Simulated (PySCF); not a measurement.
## Ionisation energy of Po⁺ by level of theory

Po⁺ [Xe] 4f14 5d10 6s2 6p3 (4S) → Po²⁺ [Xe] 4f14 5d10 6s2 6p2 (3P), as a difference of total energies. Computed with PySCF 2.14 in aug-cc-pwCVTZ-DK3 with one added diffuse shell each of s, d, f type (12s10p9d6f1g, 138 functions), with the spin-free X2C one-electron Hamiltonian (Gaussian nucleus). The calculations carry no spin-orbit coupling.

```json
{"method": "UHF", "ionisation energy (eV)": "17.476"}
{"method": "TPSSh", "ionisation energy (eV)": "17.856"}
{"method": "revPBE", "ionisation energy (eV)": "17.779"}
```

Spin-orbit coupling is strong in these open shells (close to jj coupling). The scalar numbers leave it out and a first-order estimate fails, so it can dominate the gap to the real levels.

For comparison: 19.3 ± 1.7 eV (semi-empirical (NIST evaluation); NIST Atomic Spectra Database, ionization energies).
